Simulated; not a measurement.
Species: Np+. Configuration: [Hg] 5f4 6p4 6d3 7s1 (not the ground configuration).

All-electron calculation, scalar-relativistic Kohn-Sham, PBE, spin-polarised, spherical densities, point nucleus; open shells are filled with parallel spins first (spin-orbit coupling, left out, can overturn this in heavy ions). Program: a radial shooting solver on a logarithmic mesh with Libxc functionals.

Energy parts (hartree):
| part | energy |
|---|---|
| total | -28765.7427 |
| kinetic | 34039.5890 |
| electron-nucleus | -72972.0974 |
| Hartree | 10647.9016 |
| exchange-correlation | -481.1358 |

Orbitals (lengths in bohr, moments of r in powers of bohr; <r^-3> diverges for s and p1/2):
1s up: occ. 1; eigenvalue (hartree) -4382.040; <r^4> 1.841e-07; <r^2> 0.0002532; <r> 0.01341
1s down: occ. 1; eigenvalue (hartree) -4382.037; <r^4> 1.841e-07; <r^2> 0.0002532; <r> 0.01341
2s up: occ. 1; eigenvalue (hartree) -823.0653; <r^4> 0.00002509; <r^2> 0.003780; <r> 0.05633
2s down: occ. 1; eigenvalue (hartree) -823.0613; <r^4> 0.00002509; <r^2> 0.003780; <r> 0.05633
2p up: occ. 3; eigenvalue (hartree) -680.6900; <r^4> 0.00002317; <r^-3> 49790; <r^2> 0.003405; <r> 0.05269
2p down: occ. 3; eigenvalue (hartree) -680.6854; <r^4> 0.00002317; <r^-3> 49790; <r^2> 0.003405; <r> 0.05269
3s up: occ. 1; eigenvalue (hartree) -208.8796; <r^4> 0.0008850; <r^2> 0.02422; <r> 0.1454
3s down: occ. 1; eigenvalue (hartree) -208.8622; <r^4> 0.0008849; <r^2> 0.02422; <r> 0.1454
3p up: occ. 3; eigenvalue (hartree) -169.4890; <r^4> 0.001067; <r^-3> 12130; <r^2> 0.02611; <r> 0.1500
3p down: occ. 3; eigenvalue (hartree) -169.4708; <r^4> 0.001067; <r^-3> 12130; <r^2> 0.02611; <r> 0.1500
3d up: occ. 5; eigenvalue (hartree) -136.0287; <r^4> 0.0008249; <r^-3> 1333; <r^2> 0.02177; <r> 0.1365
3d down: occ. 5; eigenvalue (hartree) -136.0134; <r^4> 0.0008247; <r^-3> 1333; <r^2> 0.02176; <r> 0.1365
4s up: occ. 1; eigenvalue (hartree) -53.90569; <r^4> 0.01779; <r^2> 0.1116; <r> 0.3145
4s down: occ. 1; eigenvalue (hartree) -53.89112; <r^4> 0.01779; <r^2> 0.1116; <r> 0.3145
4p up: occ. 3; eigenvalue (hartree) -41.05177; <r^4> 0.02490; <r^-3> 3207; <r^2> 0.1308; <r> 0.3394
4p down: occ. 3; eigenvalue (hartree) -41.03880; <r^4> 0.02489; <r^-3> 3206; <r^2> 0.1307; <r> 0.3394
4d up: occ. 5; eigenvalue (hartree) -28.35826; <r^4> 0.03121; <r^-3> 322.0; <r^2> 0.1425; <r> 0.3520
4d down: occ. 5; eigenvalue (hartree) -28.34388; <r^4> 0.03117; <r^-3> 322.0; <r^2> 0.1425; <r> 0.3520
4f up: occ. 7; eigenvalue (hartree) -14.97750; <r^4> 0.03542; <r^-3> 72.26; <r^2> 0.1411; <r> 0.3474
4f down: occ. 7; eigenvalue (hartree) -14.95759; <r^4> 0.03530; <r^-3> 72.28; <r^2> 0.1410; <r> 0.3473
5s up: occ. 1; eigenvalue (hartree) -12.39338; <r^4> 0.3179; <r^2> 0.4765; <r> 0.6531
5s down: occ. 1; eigenvalue (hartree) -12.33138; <r^4> 0.3154; <r^2> 0.4748; <r> 0.6519
5p up: occ. 3; eigenvalue (hartree) -8.40853; <r^4> 0.5274; <r^-3> 765.1; <r^2> 0.6081; <r> 0.7363
5p down: occ. 3; eigenvalue (hartree) -8.33060; <r^4> 0.5205; <r^-3> 770.7; <r^2> 0.6046; <r> 0.7342
5d up: occ. 5; eigenvalue (hartree) -4.27444; <r^4> 1.075; <r^-3> 62.80; <r^2> 0.8442; <r> 0.8625
5d down: occ. 5; eigenvalue (hartree) -4.17454; <r^4> 1.045; <r^-3> 63.71; <r^2> 0.8339; <r> 0.8574
5f up: occ. 4; eigenvalue (hartree) -0.57549; <r^4> 9.589; <r^-3> 6.504; <r^2> 2.166; <r> 1.337
5f down: occ. 0; eigenvalue (hartree) -0.42791; <r^4> 9.692; <r^-3> 6.809; <r^2> 2.132; <r> 1.322
6s up: occ. 1; eigenvalue (hartree) -2.25962; <r^4> 7.282; <r^2> 2.262; <r> 1.424
6s down: occ. 1; eigenvalue (hartree) -2.08916; <r^4> 7.223; <r^2> 2.247; <r> 1.418
6p up: occ. 3; eigenvalue (hartree) -1.28058; <r^4> 16.89; <r^-3> 129.9; <r^2> 3.390; <r> 1.739
6p down: occ. 1; eigenvalue (hartree) -1.10391; <r^4> 17.64; <r^-3> 129.3; <r^2> 3.439; <r> 1.748
6d up: occ. 3; eigenvalue (hartree) -0.39504; <r^4> 100.9; <r^-3> 5.923; <r^2> 7.828; <r> 2.611
6d down: occ. 0; eigenvalue (hartree) -0.25078; <r^4> 144.6; <r^-3> 4.982; <r^2> 9.081; <r> 2.794
7s up: occ. 1; eigenvalue (hartree) -0.40919; <r^4> 254.3; <r^2> 13.21; <r> 3.437
7p up: occ. 0; eigenvalue (hartree) -0.22827; <r^4> 827.3; <r^-3> 16.27; <r^2> 23.64; <r> 4.590

The highest occupied level is 6d up at -10.750 eV. The configuration is held as typed, so some empty levels lie below it. The density falls to 0.001 e/bohr^3 at r = 4.75 bohr. Summed over all electrons, <r^2> = 81.31 bohr^2, which gives a Langevin (diamagnetic) susceptibility term of -64.4 x 10^-6 cm^3/mol. Spin moment in Bohr magnetons: 10.

Time and hardware: the calculation behind this took 0.55 s (wall time) on one thread (processor not recorded).
